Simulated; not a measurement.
Harmonic frequencies (cm⁻¹) at PBE0-D4/def2-TZVP from the program: 102, 129, 190, 268, 424, 474, 654, 680, 790, 812, 872, 880, 1049, 2140, 2155, 2160, 2171, 3880.

Each molecule was computed in one conformer, which needn't be the lowest.

(1) Which molecule is it?
A. `O=CC(O)F`
B. `O[CH](F)[SbH2]`
C. `O[AsH][GeH3]`
D. `C=C(F)[SeH]`

Answers

(1) C.

Wall-clock times of runs on species here: PBE0-D4/def2-TZVP vibrational analysis (4 runs), 60 to 94 s each. They ran on 2 to 4 threads of Arm Neoverse V2 (where recorded). Some shared hosts; development build.
